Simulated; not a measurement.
```yaml
crystal:
  periodic: [false, false, false]
  atoms:
    - {symbol: Zr, position_ang: [-0.701217, -0.099831, -2.025988]}
    - {symbol: N, position_ang: [-0.188821, -0.255162, -0.072819]}
    - {symbol: C, position_ang: [0.413900, -1.481014, 0.456958]}
    - {symbol: C, position_ang: [1.891998, -1.349018, 0.832032]}
    - {symbol: C, position_ang: [-0.402282, 0.801611, 0.910895]}
    - {symbol: C, position_ang: [-1.103740, 2.017660, 0.308109]}
    - {symbol: H, position_ang: [0.310123, -2.279002, -0.298575]}
    - {symbol: H, position_ang: [-0.166140, -1.820075, 1.338602]}
    - {symbol: H, position_ang: [2.490469, -1.046325, -0.043074]}
    - {symbol: H, position_ang: [2.051186, -0.603189, 1.626624]}
    - {symbol: H, position_ang: [2.282791, -2.312232, 1.198049]}
    - {symbol: H, position_ang: [-1.007689, 0.404357, 1.751066]}
    - {symbol: H, position_ang: [0.560790, 1.124271, 1.350703]}
    - {symbol: H, position_ang: [-0.502676, 2.472330, -0.497977]}
    - {symbol: H, position_ang: [-2.095524, 1.753986, -0.096380]}
    - {symbol: H, position_ang: [-1.259072, 2.794370, 1.071524]}
    - {symbol: F, position_ang: [0.193870, 1.422588, -2.793470]}
    - {symbol: Xx, position_ang: [-2.598058, 0.203028, -2.165267]}
    - {symbol: F, position_ang: [-0.169918, -1.748335, -2.851004]}
basis:
  gaussian: {orbitals: def2-TZVP}
hamiltonian: {xc: {name: PBE0}, dispersion: d3bj}
scf: {omitted_lower_state_checks: [starts]}
output: {forces: true}
```

```sh
$ dft run in.yaml --threads 4 --pin off --events-out ev --progress --plain --max-ram 4787MiB
```

Shortened log:

```
Error: YAML parse error: error: line 21 column 16: `Xx` is not an element symbol (H … Og, case-exact)
19 |     - {symbol: H, position_ang: [-1.259072, 2.794370, 1.071524]}
20 |     - {symbol: F, position_ang: [0.193870, 1.422588, -2.793470]}
21 |     - {symbol: Xx, position_ang: [-2.598058, 0.203028, -2.165267]}
22 |     - {symbol: F, position_ang: [-0.169918, -1.748335, -2.851004]}
23 | basis:
```

(1) What is wrong with this run?

## Answers

(1) An element symbol is wrong. The input was rejected before any iteration.

Timing: the calculation behind this (19 atoms in its input) lasted 0.05 s of wall time on 4 threads of Arm Neoverse V2. The host was shared with other jobs. The program was a development build.
